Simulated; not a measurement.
Results of a calculation; reference values are marked as such.
Md+, configuration [Rn] 5f13 7s1. Level of theory: scalar-relativistic Kohn-Sham, BLYP, spin-unpolarised, spherical densities, finite nucleus; Fermi nuclear charge, rms radius 5.89 fm (estimated from 0.836 A^(1/3) + 0.57 fm) (a radial shooting solver on a logarithmic mesh with Libxc functionals).

Unscreened Slater integrals over Kohn-Sham orbitals (hartree).

\begin{tabular}{lr}
integral & value \\ \hline
F0(7s,7s) & 0.26155 \\
F0(7s,5f) & 0.33210 \\
G3(7s,5f) & 0.017565 \\
F0(7s,6p) & 0.32119 \\
G1(7s,6p) & 0.034793 \\
F0(7s,6s) & 0.32913 \\
G0(7s,6s) & 0.011807 \\
F0(5f,5f) & 0.84678 \\
F2(5f,5f) & 0.41342 \\
F4(5f,5f) & 0.26840 \\
F6(5f,5f) & 0.19663 \\
F0(5f,6p) & 0.64982 \\
F2(5f,6p) & 0.27640 \\
G2(5f,6p) & 0.17736 \\
G4(5f,6p) & 0.13010 \\
F0(5f,6s) & 0.77159 \\
G3(5f,6s) & 0.23435 \\
F0(6p,6p) & 0.56887 \\
F2(6p,6p) & 0.30890 \\
F0(6p,6s) & 0.63173 \\
G1(6p,6s) & 0.37798 \\
F0(6s,6s) & 0.73157 \\
\end{tabular}

Derived for the open shells (J is the average intra-shell exchange parameter used in DFT+U). 5f: F4/F2 = 0.649, F6/F2 = 0.476, J = (286 F2 + 195 F4 + 250 F6)/6435 = 0.03415 hartree.

Time and hardware: the run behind this took 0.24 s of wall time on one thread (processor not recorded).
